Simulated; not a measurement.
Species: Po13+. Configuration: [Xe] 4f14 5d3.

Calculated with a radial shooting solver on a logarithmic mesh with Libxc functionals: non-relativistic Kohn-Sham, TPSS, spin-polarised, spherical densities, point nucleus; open shells are filled with parallel spins first (spin-orbit coupling, left out, can overturn this in heavy ions); meta-GGA in the generalised Kohn-Sham scheme; relativity is left out, which matters for an element this heavy.

Energy parts (eV):
| part | energy |
|---|---|
| total | -561320.13 |
| kinetic | 561206.43 |
| electron-nucleus | -1317873.43 |
| Hartree | 205354.12 |
| exchange-correlation | -10007.25 |

Orbitals (lengths in bohr, moments of r in powers of bohr; r(90%) holds 90 % of the orbital's charge):
| orbital | occ. | eigenvalue (eV) | <1/r> | r(90%) | <r> |
|---|---|---|---|---|---|
| 1s up | 1 | -83366.97 | 83.46 | 0.0320 | 0.01801 |
| 1s down | 1 | -83366.98 | 83.46 | 0.0320 | 0.01801 |
| 2s up | 1 | -14331.83 | 19.70 | 0.116 | 0.07566 |
| 2s down | 1 | -14331.26 | 19.70 | 0.116 | 0.07566 |
| 2p up | 3 | -13820.23 | 19.74 | 0.103 | 0.06389 |
| 2p down | 3 | -13819.80 | 19.74 | 0.103 | 0.06389 |
| 3s up | 1 | -3638.833 | 7.690 | 0.276 | 0.1898 |
| 3s down | 1 | -3638.657 | 7.690 | 0.276 | 0.1898 |
| 3p up | 3 | -3394.660 | 7.645 | 0.268 | 0.1805 |
| 3p down | 3 | -3394.459 | 7.645 | 0.268 | 0.1805 |
| 3d up | 5 | -2940.848 | 7.583 | 0.242 | 0.1571 |
| 3d down | 5 | -2940.440 | 7.583 | 0.242 | 0.1571 |
| 4s up | 1 | -1012.410 | 3.413 | 0.588 | 0.4120 |
| 4s down | 1 | -1012.103 | 3.412 | 0.588 | 0.4121 |
| 4p up | 3 | -903.7654 | 3.329 | 0.597 | 0.4139 |
| 4p down | 3 | -903.3950 | 3.329 | 0.597 | 0.4139 |
| 4d up | 5 | -703.3509 | 3.162 | 0.615 | 0.4156 |
| 4d down | 5 | -702.8196 | 3.162 | 0.615 | 0.4155 |
| 4f up | 7 | -430.6006 | 2.879 | 0.651 | 0.4162 |
| 4f down | 7 | -429.9074 | 2.882 | 0.650 | 0.4154 |
| 5s up | 1 | -358.7543 | 1.556 | 1.21 | 0.8617 |
| 5s down | 1 | -354.9133 | 1.563 | 1.21 | 0.8597 |
| 5p up | 3 | -318.5435 | 1.478 | 1.27 | 0.8995 |
| 5p down | 3 | -314.5741 | 1.483 | 1.27 | 0.8982 |
| 5d up | 3 | -248.6549 | 1.317 | 1.42 | 0.9924 |
| 5d down | 0 | -244.6530 | 1.317 | 1.42 | 0.9939 |

The highest occupied level is 5d up at -248.65 eV. The density falls to 0.001 e/bohr^3 at r = 2.14 bohr. Spin moment in Bohr magnetons: 3. Virial ratio -V/T = 2.00020. For comparison, the ionisation energy in NIST's Atomic Spectra Database is 257 eV (theoretical). In exact Kohn-Sham theory the highest level is minus the ionisation energy; the functional's error, spin-orbit coupling or QED terms that a run lacks, the filling of open shells and the uncertainty of a tabulated value can all part the two.

Timing: the calculation behind this took 0.19 s on one thread (processor not recorded).
